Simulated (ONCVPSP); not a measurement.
# Pseudopotential generation for Pd: ONCV, LDA (Perdew-Wang 92), scalar-relativistic.

ONCVPSP 4.0.1 was run on this input:

```
# ATOM AND REFERENCE CONFIGURATION
# atsym  z   nc   nv     iexc    psfile
  Pd 46.00    6    3  -001012      upf
#
#   n    l    f
    1    0    2.00
    2    0    2.00
    2    1    6.00
    3    0    2.00
    3    1    6.00
    3    2   10.00
    4    0    2.00
    4    1    6.00
    4    2   10.00
#
# PSEUDOPOTENTIAL AND OPTIMIZATION
# lmax
    3
#
#   l,   rc,      ep,       ncon, nbas, qcut
    0    1.10    0.00    4    9    4.80
    1    1.55    0.00    3    6   10.00
    2    1.90    0.00    4    9    8.90
    3    1.60    0.04    3    8    7.80
#
# LOCAL POTENTIAL
# lloc, lpopt,  rc(5),   dvloc0
    4    5    1.05    0.00
#
# VANDERBILT-KLEINMAN-BYLANDER PROJECTORs
# l, nproj, debl
    0    1    3.50
    1    2    3.40
    2    1    1.90
    3    2    1.90
#
# MODEL CORE CHARGE
# icmod, fcfact, rcfact
    3    4.75    1.40
#
# LOG DERIVATIVE ANALYSIS
# epsh1, epsh2, depsh
   -5.00    5.00    0.04
#
# OUTPUT GRID
# rlmax, drl
    6.00    0.01
#
# TEST CONFIGURATIONS
# ncnf
    4
# nvcnf
#   n    l    f
    3
    4    0    2.00
    4    1    6.00
    4    2    9.00
#
    3
    4    0    2.00
    4    1    6.00
    4    2    8.00
#
    3
    4    0    2.00
    4    1    6.00
    4    2    7.00
#
    4
    4    0    2.00
    4    1    6.00
    4    2    9.00
    5    0    1.00
#
```

Command:

```bash
oncvpsp.x < Pd.dat > Pd.out
```

Resulting log (shortened: citation, most of the input echo, consistency checks and plot data are left out):

```
ONCVPSP  (Optimized Norm-Conservinng Vanderbilt PSeudopotential)
scalar-relativistic version 4.0.1

#   n    l    f        energy (Ha)
    1    0    2.00    -8.8697297E+02
    2    0    2.00    -1.2953116E+02
    2    1    6.00    -1.1621022E+02
    3    0    2.00    -2.3334339E+01
    3    1    6.00    -1.8955691E+01
    3    2   10.00    -1.1978275E+01
    4    0    2.00    -3.1396829E+00
    4    1    6.00    -1.8874786E+00
    4    2   10.00    -1.5834450E-01

Reference configufation results
  iterations    33
  all-electron total energy (Ha)   -5.04113291D+03

Begin loop to  construct optimized pseudo wave functions
and semi-local pseudopoentials for all angular momenta

Calculating optimized projector #   1

 for l=   0

    Fraction of norm inside rc  0.715921
    Optimizing pswf for qcut=   4.79 a_B^-1,  ecut=  11.45 Ha
    Residual kinetic energy error=  9.86D-02 Ha

    Energy error per electron        Cutoff
         Ha          eV             Ha
         0.01000     0.27211      119.47
         0.00100     0.02721      195.91
         0.00010     0.00272      254.34
         0.00001     0.00027      363.93

   Wellstate for l =  1  n =  6
     eigenvalue =   1.5125
     asymptotic potential =   2.0125
     half-point radius =  3.7457

Calculating optimized projector #   1

 for l=   1

    Fraction of norm inside rc  0.900013
    Optimizing pswf for qcut=   9.99 a_B^-1,  ecut=  49.93 Ha
    Residual kinetic energy error=  9.63D-08 Ha

    Energy error per electron        Cutoff
         Ha          eV             Ha
         0.01000     0.27211       13.27
         0.00100     0.02721       26.55
         0.00010     0.00272       35.26
         0.00001     0.00027       41.17

Calculating optimized projector #   2

 for l=   1

    Fraction of norm inside rc  0.068485
    Optimizing pswf for qcut=   9.99 a_B^-1,  ecut=  49.93 Ha
    Residual kinetic energy error=  6.71D-08 Ha

    Energy error per electron        Cutoff
         Ha          eV             Ha
         0.01000     0.27211       11.71
         0.00100     0.02721       17.21
         0.00010     0.00272       33.32
         0.00001     0.00027       40.07

Calculating optimized projector #   1

 for l=   2

    Fraction of norm inside rc  0.732058
    Optimizing pswf for qcut=   8.90 a_B^-1,  ecut=  39.63 Ha
    Residual kinetic energy error=  6.69D-08 Ha

    Energy error per electron        Cutoff
         Ha          eV             Ha
         0.01000     0.27211       20.09
         0.00100     0.02721       25.36
         0.00010     0.00272       29.83
         0.00001     0.00027       33.35

   Wellstate for l =  3  n =  4
     eigenvalue =   0.0400
     asymptotic potential =   0.5400
     half-point radius = 62.7125

   Wellstate for l =  3  n =  5
     eigenvalue =   1.9400
     asymptotic potential =   2.4400
     half-point radius =  3.7623

Calculating optimized projector #   1

 for l=   3

    Fraction of norm inside rc  0.000000
    Optimizing pswf for qcut=   7.79 a_B^-1,  ecut=  30.35 Ha
    Residual kinetic energy error=  2.87D-06 Ha

    Energy error per electron        Cutoff
         Ha          eV             Ha
         0.01000     0.27211        0.00
         0.00100     0.02721        0.03
         0.00010     0.00272        0.09
         0.00001     0.00027        0.36

Calculating optimized projector #   2

 for l=   3

    Fraction of norm inside rc  0.267063
    Optimizing pswf for qcut=   7.79 a_B^-1,  ecut=  30.35 Ha
    Residual kinetic energy error=  4.50D-04 Ha

    Energy error per electron        Cutoff
         Ha          eV             Ha
         0.01000     0.27211       23.42
         0.00100     0.02721       28.73
         0.00010     0.00272       42.40
         0.00001     0.00027       94.97

Construct Vanderbilt / Kleinmman-Bylander projectors

B matrix Hermiticity error, ll=   1
   1   2   -4.2497E-04

  Orthonormal projector coefficients  9.6029E+00  1.4631E+00

B matrix Hermiticity error, ll=   3
   1   2    5.1780E-08

  Orthonormal projector coefficients -5.1518E+00 -2.6649E+00

Model core correction analysis
  based on d2Exc/dn_idn_j

d2excae - all-electron derivatives

   -3.091968D-02   -2.797691D-02   -1.646337D-02
   -2.797702D-02   -2.633720D-02   -1.714185D-02
   -1.646355D-02   -1.714195D-02   -1.659076D-02

d2excps - pseudofunction derivatives with no core correction

   -4.015317D-02   -3.364826D-02   -1.815581D-02
   -3.364883D-02   -3.112707D-02   -1.897155D-02
   -1.815612D-02   -1.897172D-02   -1.773443D-02

rms 2nd derivative error    4.549317E-03

rmatch, rhocmatch    0.6361   22.0384

Teter function model core charge with specified parameters

d2excps - pseudofunction derivatives with core correction

   -2.896533D-02   -2.677363D-02   -1.601871D-02
   -2.677366D-02   -2.600501D-02   -1.719511D-02
   -1.601881D-02   -1.719517D-02   -1.703584D-02

rms 2nd derivative error    9.082998E-04

Pseudoatom total energy -128.220834

Diagnostic tests using Vanderbilt-Kleinman-Bylander pseudopotentials
  1 or more projectors used as specified by nproj input data

   l    rcore       rmatch      e in        delta e   norm test  slope test

   0   1.1028616   1.1363469  -3.1396829  -0.0000463   0.9999899   1.0000202

   1   1.5509790   1.5980701  -1.8874786  -0.0000037   1.0001609   1.0001665
   1   1.5509790   1.5980701   1.5125214   0.0000754   1.0003037   1.0003037

   2   1.9008037   1.9585162  -0.1583445  -0.0000012   0.9999989   1.0000051

   3   1.6076585   1.6564705   0.0400000  -0.0003207   1.0000354   1.0000354
   3   1.6076585   1.6564705   1.9400000  -0.0001414   1.0000911   1.0000911

 Testing for bound ghosts
   n   l    E NL Schr. Eq   E Basis Diag.   E Cutoff

   1   0       -3.139729       -3.139320    215.73

   2   1       -1.887482       -1.887469     64.82

   3   2       -0.158346       -0.156521     95.41

 Testing for highly-localized positive-energy ghosts
       l    <radius>/rc     E Basis Diag.   E Cutoff

       0        0.941950       -0.116407    215.73  WARNING - GHOST(+)

Test configuration 0

   n   l     f        eae           eps        diff
   1   0  2.0000 -886.97297353
   2   0  2.0000 -129.53116388
   2   1  6.0000 -116.21021922
   3   0  2.0000  -23.33433941
   3   1  6.0000  -18.95569053
   3   2 10.0000  -11.97827541
   4   0  2.0000   -3.13968288   -3.13972923   -4.63D-05
   4   1  6.0000   -1.88747858   -1.88748223   -3.65D-06
   4   2 10.0000   -0.15834450   -0.15834568   -1.18D-06

    Total energies and differences
      AE_ref= -5.04113291D+03  AE_tst= -5.04113291D+03  dif=  0.00D+00
      PS_ref= -1.28220834D+02  PS_tst= -1.28220834D+02  dif=  1.42D-12
      PSP excitation error= -1.42D-12

Test configuration 1

   n   l     f        eae           eps        diff
   1   0  2.0000 -887.39027911
   2   0  2.0000 -129.95060427
   2   1  6.0000 -116.62943319
   3   0  2.0000  -23.75413612
   3   1  6.0000  -19.37548371
   3   2 10.0000  -12.39816116
   4   0  2.0000   -3.55688647   -3.55664918    2.37D-04
   4   1  6.0000   -2.30170302   -2.30165762    4.54D-05
   4   2  9.0000   -0.54709510   -0.54713037   -3.53D-05

    Total energies and differences
      AE_ref= -5.04113291D+03  AE_tst= -5.04078794D+03  dif=  3.45D-01
      PS_ref= -1.28220834D+02  PS_tst= -1.27875838D+02  dif=  3.45D-01
      PSP excitation error= -2.09D-05

Test configuration 2

   n   l     f        eae           eps        diff
   1   0  2.0000 -887.90661222
   2   0  2.0000 -130.47109387
   2   1  6.0000 -117.14958711
   3   0  2.0000  -24.27219343
   3   1  6.0000  -19.89353683
   3   2 10.0000  -12.91673445
   4   0  2.0000   -4.06266112   -4.06185312    8.08D-04
   4   1  6.0000   -2.80143568   -2.80126107    1.75D-04
   4   2  8.0000   -1.01349086   -1.01336740    1.23D-04

    Total energies and differences
      AE_ref= -5.04113291D+03  AE_tst= -5.04001317D+03  dif=  1.12D+00
      PS_ref= -1.28220834D+02  PS_tst= -1.27101030D+02  dif=  1.12D+00
      PSP excitation error= -6.35D-05

Test configuration 3

psatom: WARNING lschvkbb convergence error n,l,iter=   3   2   3
ea(ii),et,emin,emax -1.583457E-01 -1.741802E-01 -1.741802E-01 -1.741802E-01
run_config: WARNING for fully non-local PS atom, stg. 1
 WARNING no output for configuration 4

Test configuration 4

psatom: WARNING lschvkbb convergence error n,l,iter=   2   0   2
ea(ii),et,emin,emax -4.179713E-01 -4.597685E-01 -4.597685E-01 -4.597685E-01
run_config: WARNING for fully non-local PS atom, stg. 2
 WARNING no output for configuration 5
```

Note: ghosts flagged at negative energy: s at -3.2 eV; no localised positive-energy state flagged. A true bound ghost makes a file unfit for plane-wave use.

The run took about 3.1 s on one core of a shared server CPU.
